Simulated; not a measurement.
`C[O][Ga]([OH])[F]` + H–F → `C[O][Ga]([F])[F]` + H₂O at 400 K and 1 bar (ligand exchange at a Ga–O bond).

Program: an electronic-structure code. Geometries: PBE0-D4/def2-TZVP. ΔE: electronic, gas phase. CCSD(T)/CBS is the MP2 limit (def2-TZVPP, def2-QZVPP) plus CCSD(T) − MP2 in def2-TZVPP, frozen cores. This one scheme is used for every species. For Ga outer-core shells are correlated without core-valence functions, which leaves a few kJ/mol of doubt a bond. Scalar relativity is left out up to krypton. Each species was taken in one conformer, which may not be the lowest.

```
            species  CCSD(T)/CBS energy (Eh)  H − E (kJ/mol)  S (J/(mol·K))
`C[O][Ga]([OH])[F]`              -2214.62785           184.9          398.6
                H–F               -100.39570            36.5          182.2
 `C[O][Ga]([F])[F]`              -2238.65049           152.4          389.6
                H₂O                -76.37941            69.8          198.6
```

H − E and S are ideal-gas, rigid-rotor, harmonic terms from PBE0-D4/def2-TZVP, for one conformer and one mirror image of each species. 1 Eh = 2625.50 kJ/mol, R = 8.31446 J/(mol·K).

Task: By hand: ΔE, ΔH, ΔS and ΔG.

Result: ΔE = (-2238.65049) + (-76.37941) − (-2214.62785) − (-100.39570) = -0.00635 Eh = -16.7 kJ/mol. Δ(H − E) = 152.4 + 69.8 − 184.9 − 36.5 = 0.8, so ΔH = -15.9 kJ/mol. ΔS = 389.6 + 198.6 − 398.6 − 182.2 = 7.4 J/(mol·K). ΔG = -15.9 − 400 × (7.4)/1000 = -18.9 kJ/mol.

Task: By hand: the equilibrium constant, and the temperature at which ΔG would vanish if ΔH and ΔS stayed fixed.

Result: log₁₀ K = −ΔG/(RT ln 10) = 2.5. ΔH and −TΔS have one sign here, so there is no such temperature.

The number of gas molecules stays the same, so ΔS is small and ΔH decides. A doubt of 5 kJ/mol in ΔE shifts log₁₀ K by 0.7 here. Other conformers and mirror images would add mixing entropy, several J/(mol·K) or more a flexible species. Modes under 60 cm⁻¹, often nearly free rotors, make the harmonic entropy too high. These are equilibria of isolated gas molecules and say nothing of rates. Largest T1 diagnostic: 0.014 (customary marks: 0.02 for closed shells, 0.045 for open ones).

ΔS is within the doubt of such terms, so its sign, and with it that verdict, could turn.

Wall times of runs on species here (2 to 9 atoms): PBE0-D4/def2-TZVPP single point (4 runs), 0.15 to 7 s each on 2 to 4 threads; CCSD(T)/def2-QZVPP single point (2 runs), 0.75 to 1.4 s each on 2 threads; PBE0-D4/def2-TZVP relaxation (4 runs), 0.76 s to 2 min each on 2 to 4 threads; MP2/def2-QZVPP single point (2 runs), 14 to 46 s each on 4 threads; PBE0-D4/def2-TZVP vibrational analysis (4 runs), 0.8 s to 5.2 min each on 2 to 4 threads; CCSD(T)/def2-TZVPP single point (4 runs), 0.25 s to 3.3 min each on 2 to 4 threads. The processor was Intel Xeon Platinum 8488C (where recorded). Some hosts were shared, so the times are rough. The program was a development build.
